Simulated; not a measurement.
Reactions of `Ic1ccc2ccccc2c1`.

Isolated molecules relaxed with PBE0-D4/def2-TZVP; ΔE leaves out vibrations. CCSD(T)/CBS is the MP2 limit (def2-TZVPP, def2-QZVPP) plus CCSD(T) − MP2 in def2-TZVPP, frozen cores. This one scheme is used for every species, atoms too. Functionals use def2-TZVPP. Open shells (•) are unrestricted, without spin–orbit coupling. Spin–orbit coupling would lower the free atoms: a little for C; strongly for I. def2 core potentials past Kr. Bonds to I are less sure, by a few kJ/mol each and by 10 to 20 or more in all where they break to atoms, as the def2 sets lack core-valence functions. Each species was taken in one conformer, which may not be the lowest.

```tsv
reaction	CCSD(T)/CBS(def2) (kcal/mol)
`Ic1ccc2ccccc2c1` → `Ic1cccc2ccccc12`	0.1
`Ic1ccc2ccccc2c1` + H₂O → `Oc1ccc2ccccc2c1` + HI	6.9
`Ic1ccc2ccccc2c1` → 10 C• + 7 H• + I•	?
`Ic1ccc2ccccc2c1` + HCl → `Clc1ccc2ccccc2c1` + HI	4.2
```

(1) Fill in the missing values. (An estimate is asked.)

Largest T1 diagnostic: 0.011, for `Oc1ccc2ccccc2c1`.

Answers

(1) The calculation gave: `Ic1ccc2ccccc2c1` → 10 C• + 7 H• + I•: +2113.6 kcal/mol.

Wall-clock times of runs on species here: CCSD(T)/def2-TZVPP single point (7 runs), 0.25 to 64 s each. They ran on 2 to 4 threads of AMD EPYC 7R13 (where recorded), plus one NVIDIA H100 GPU for 4 of the runs. Some shared hosts and GPUs; development build.
